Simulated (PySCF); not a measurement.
B(NCMe)H3, C₂H₆BN.
SMILES: `[H]B([H])([H])<-N#CC`

The closed-shell ground state was solved at several levels (PySCF, density fitting, gas phase, non-relativistic). Isolated species at its PBE0-D3(BJ)/def2-SVP geometry, gas phase.

| level | basis functions | HOMO (eV) | LUMO (eV) | gap (eV) | dipole (D) |
| --- | --- | --- | --- | --- | --- |
| wB97X-D/def2-SVPD | 128 | -9.48 | 1.31 | 10.79 | 7.52 |
| PBE0/pcSseg-1 | 98 | -7.65 | -0.43 | 7.22 | 7.37 |
| B3LYP/pcJ-1 | 168 | -7.48 | -0.72 | 6.76 | 7.36 |

What might KT2/pcSseg-1 (98 basis functions) give for the same quantities?

HOMO -6.46 eV, LUMO -1.38 eV, gap 5.08 eV, dipole 6.94 D.

Over all these levels, which gives the widest orbital gap and which the narrowest?

wB97X-D/def2-SVPD (range-separated hybrid) has the widest, 10.79 eV, and KT2/pcSseg-1 (GGA) the narrowest, 5.08 eV. Functional and basis both differ between the two, so the spread mixes both effects.

How far do the dipole and the HOMO energy spread over the levels?

The dipole runs from 6.94 to 7.52 D (mean 7.30 D) and the HOMO from -9.48 to -6.46 eV.

Wall time of the runs with 10 atoms in the input: PBE0/pcSseg-1 NMR shielding, 5.1 s; KT2/pcSseg-1 NMR shielding, 6 s; TDDFT wB97X-D/def2-SVPD, 8.4 s; B3LYP/pcJ-1 indirect spin-spin coupling, 11 s. They ran on one thread (processor not recorded). This isn't a like-for-like benchmark.
